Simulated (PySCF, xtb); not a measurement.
C₂H₇O₂, SMILES C([OH2+])CO, charge +1.

GFN2-xTB run with xtb at its own geometry gives an orbital gap of 9.30 eV.

The structure is a stationary point at PBE0-D3(BJ)/def2-SVP. The isomer is the one that the SMILES or the coordinates give; other isomers of the formula were not compared. One conformer was computed; it need not be the lowest.

Q: What does HF/def2-TZVP run with PySCF give? (Estimate from the structure and the level; the computed values follow.)

A: gap 16.76 eV (levels -18.60 and -1.84 eV).
